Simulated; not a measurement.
The numbers below are computed, except where a source is named.
Species: Au2+. Configuration: [Xe] 4f14 5d8 6p1 (not the ground configuration).

Code: a radial shooting solver on a logarithmic mesh with Libxc functionals. Model: scalar-relativistic Kohn-Sham, TASK exchange with Perdew-Wang LDA correlation, spin-polarised, spherical densities, finite nucleus; open shells are filled with parallel spins first (spin-orbit coupling, left out, can overturn this in heavy ions); meta-GGA in the generalised Kohn-Sham scheme; Fermi nuclear charge, rms radius 5.4371 fm.

Energy parts (Ry):
| part | energy |
|---|---|
| total | -38011.9814 |
| kinetic | 42505.9757 |
| electron-nucleus | -94426.2267 |
| Hartree | 14626.4057 |
| exchange-correlation | -718.1361 |

Orbitals (lengths in bohr, moments of r in powers of bohr; r(max) is where P^2 peaks):
| orbital | occ. | eigenvalue (Ry) | <r^4> | r(max) |
|---|---|---|---|---|
| 1s up | 1 | -5944.384 | 4.260e-07 | 0.01042 |
| 1s down | 1 | -5944.382 | 4.260e-07 | 0.01042 |
| 2s up | 1 | -1053.203 | 0.00006248 | 0.06019 |
| 2s down | 1 | -1053.186 | 0.00006248 | 0.06019 |
| 2p up | 3 | -910.9680 | 0.00005069 | 0.04982 |
| 2p down | 3 | -910.9531 | 0.00005069 | 0.04982 |
| 3s up | 1 | -251.0614 | 0.002261 | 0.1697 |
| 3s down | 1 | -251.0545 | 0.002261 | 0.1697 |
| 3p up | 3 | -209.6687 | 0.002485 | 0.1690 |
| 3p down | 3 | -209.6608 | 0.002485 | 0.1690 |
| 3d up | 5 | -165.2372 | 0.001912 | 0.1377 |
| 3d down | 5 | -165.2241 | 0.001912 | 0.1377 |
| 4s up | 1 | -56.59447 | 0.05092 | 0.3831 |
| 4s down | 1 | -56.58030 | 0.05093 | 0.3831 |
| 4p up | 3 | -42.94838 | 0.06805 | 0.4031 |
| 4p down | 3 | -42.93501 | 0.06803 | 0.4031 |
| 4d up | 5 | -26.46325 | 0.09433 | 0.4106 |
| 4d down | 5 | -26.44623 | 0.09415 | 0.4106 |
| 5s up | 1 | -10.31848 | 1.373 | 0.8501 |
| 5s down | 1 | -10.22914 | 1.361 | 0.8485 |
| 4f up | 7 | -8.10878 | 0.1883 | 0.3759 |
| 4f down | 7 | -8.08130 | 0.1853 | 0.3759 |
| 5p up | 3 | -6.63594 | 2.519 | 0.9528 |
| 5p down | 3 | -6.52068 | 2.461 | 0.9505 |
| 5d up | 5 | -2.43110 | 10.32 | 1.183 |
| 5d down | 3 | -2.25508 | 9.309 | 1.174 |
| 6p up | 1 | -1.20891 | 137.9 | 2.605 |

The highest occupied level is 6p up at -16.448 eV. Summed over all electrons, <r^2> = 47.43 bohr^2, which gives a Langevin (diamagnetic) susceptibility term of -37.6 x 10^-6 cm^3/mol. The electron density at the nucleus is 2.312e+06 e/bohr^3 (large components only). The spin density at the nucleus is -12.83 e/bohr^3 (1s -1.04, 2s -1.98, 3s 0.44, 4s 2.60, 5s -12.85). The density falls to 0.001 e/bohr^3 at r = 4.02 bohr.

Empty levels of this run are not shown, since the potential may be unsettled where no density lies.

The calculation behind this took 0.26 s of wall time on one thread of Intel Xeon 6975P-C. The host was shared, so the time is rough.
